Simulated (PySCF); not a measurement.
Geometries of 4 isomers of C2H9NO2Si2, from PBE0-D3(BJ)/def2-SVP geometry optimisation, gas phase (PySCF 2.14.0). One conformer each, no zero-point energy, no frequencies.

Task: Which isomer lies lowest at this level?
A.
```xyz
16
angstrom
C      2.802    0.587    1.515
C      1.759   -0.309    0.902
O      1.834   -1.527    0.906
N      0.673    0.277    0.323
Si    -0.513   -0.853   -0.336
O     -1.688    0.164   -0.923
Si    -3.086    0.286   -1.802
H      3.141    1.348    0.796
H      2.383    1.113    2.387
H      3.654   -0.023    1.837
H      0.571    1.285    0.301
H     -1.087   -1.717    0.727
H      0.058   -1.649   -1.454
H     -4.211   -0.395   -1.094
H     -3.409    1.732   -1.967
H     -2.914   -0.340   -3.148
```
B.
```xyz
16
angstrom
Si     2.409    0.141    0.737
N      1.582   -0.629   -0.599
Si    -0.110   -0.861   -0.716
O     -0.706   -0.952    0.850
C     -1.830   -0.107    0.996
C     -1.702    1.003   -0.058
O     -1.066    0.435   -1.184
H      2.674   -0.782    1.883
H      1.589    1.285    1.232
H      3.723    0.651    0.239
H      2.162   -1.057   -1.314
H     -0.376   -2.003   -1.622
H     -2.758   -0.688    0.842
H     -1.852    0.303    2.018
H     -2.687    1.401   -0.350
H     -1.098    1.843    0.334
```
C.
```xyz
16
angstrom
C      2.060   -0.258    0.361
C      1.039    0.740    0.814
O      1.213    1.578    1.667
O     -0.129    0.624    0.175
Si    -1.372    1.725    0.648
N     -2.768    1.365   -0.297
Si    -3.970    0.133   -0.009
H      2.241   -0.135   -0.717
H      1.670   -1.276    0.507
H      2.992   -0.123    0.920
H     -1.685    1.478    2.076
H     -0.915    3.100    0.326
H     -2.800    1.811   -1.211
H     -3.820   -1.050   -0.913
H     -5.347    0.680   -0.210
H     -3.801   -0.312    1.405
```
D.
```xyz
16
angstrom
C      3.231   -0.855    0.027
O      2.094   -0.114    0.446
C      1.249    0.264   -0.524
O      1.424    0.008   -1.687
Si    -0.316    1.173    0.145
Si    -2.060   -0.395    0.142
N     -3.546    0.445    0.459
H      3.790   -1.102    0.937
H      3.857   -0.260   -0.654
H      2.928   -1.774   -0.497
H     -0.600    2.284   -0.813
H     -0.070    1.737    1.505
H     -1.972   -1.156   -1.151
H     -1.852   -1.382    1.245
H     -4.366   -0.091    0.725
H     -3.811    1.219   -0.140
```

Result: A. That is `CC(=O)N[SiH2]O[SiH3]`, 3.7 kcal/mol below the next.

| SMILES | atoms numbered as above | E (Eh) | relative (kcal/mol) | relative (kJ/mol) | dipole (D) |
| --- | --- | --- | --- | --- | --- |
| CC(=O)N[SiH2]O[SiH3] | [CH3:1][C:2](=[O:3])[NH:4][SiH2:5][O:6][SiH3:7] | -864.98273 | 0.0 | 0.0 | 3.13 |
| [SiH3]N[SiH]1OCCO1 | [SiH3:1][NH:2][SiH:3]1[O:4][CH2:5][CH2:6][O:7]1 | -864.97688 | 3.7 | 15.4 | 0.18 |
| CC(=O)O[SiH2]N[SiH3] | [CH3:1][C:2](=[O:3])[O:4][SiH2:5][NH:6][SiH3:7] | -864.96529 | 10.9 | 45.8 | 2.31 |
| COC(=O)[SiH2][SiH2]N | [CH3:1][O:2][C:3](=[O:4])[SiH2:5][SiH2:6][NH2:7] | -864.88315 | 62.5 | 261.4 | 1.50 |

As drawn, the lowest has a C(=O)–N unit and an Si–O bond, which the highest lacks; the highest has a C(=O)–O unit, an Si–Si bond and an Si–C bond, which the lowest lacks.

Cost: 4 timed runs behind this (PBE0-D3(BJ)/def2-SVP geometry optimisation; inputs of 16 atoms) needed 2.8 to 9.6 min of wall time each, on one thread of various AMD EPYC, Arm Neoverse and Intel Xeon processors. The hosts were shared, so the times are rough.
